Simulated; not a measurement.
Reactions of CH₉BOSi₂ (`CB(O)[SiH2][SiH3]`).

Computed with an electronic-structure code on PBE0-D4/def2-TZVP structures; ΔE is electronic, products minus reactants. CCSD(T)/CBS adds triple-zeta CCSD(T) − MP2 to the extrapolated MP2 energy (def2 sets, frozen cores). This one scheme is used for every species. Functionals use def2-TZVPP. def2 core potentials past Kr. For Br, In, Sn outer-core shells are correlated without core-valence functions, which leaves a few kJ/mol of doubt a bond. Scalar relativity is left out up to krypton. One conformer a species, not always the lowest.

| reaction | CCSD(T)/CBS(def2) (kcal/mol) |
| --- | --- |
| `CB(O)[SiH2][SiH3]` + `[OH][SnH2][OH]` → `[OH][SnH2][O][SiH3]` + `CB(O)[SiH3]` | -22.9 |
| `CB(O)[SiH2][SiH3]` + `[OH][In]([F])[F]` → `[F][In]([F])[O][SiH3]` + `CB(O)[SiH3]` | -21.2 |
| `CB(O)[SiH2][SiH3]` + HBr → `[SiH3][SiH2]Br` + `CBO` | ? |
| `CB(O)[SiH2][SiH3]` + CH₃OH → `COB(C)O` + `[SiH3][SiH3]` | -36.6 |
| `CB(O)[SiH2][SiH3]` + `BS` → `BS[SiH3]` + `CB(O)[SiH3]` | -9.6 |

(1) Fill in the missing values. (Best estimate.)

Largest T1 diagnostic: 0.018, for `[OH][In]([F])[F]`.

## Answers

(1) Computed: `CB(O)[SiH2][SiH3]` + HBr → `[SiH3][SiH2]Br` + `CBO`: -26.2 kcal/mol.

Wall times of runs on species here (2 to 14 atoms): PBE0-D4/def2-TZVPP single point (14 runs), 0.5 to 3.9 s each; PBE0-D4/def2-TZVP vibrational analysis (13 runs), 3.5 s to 3.1 min each. They ran on 2 to 4 threads of various AMD EPYC, Arm Neoverse and Intel Xeon processors (where recorded). Some hosts were shared, and the program was a development build.
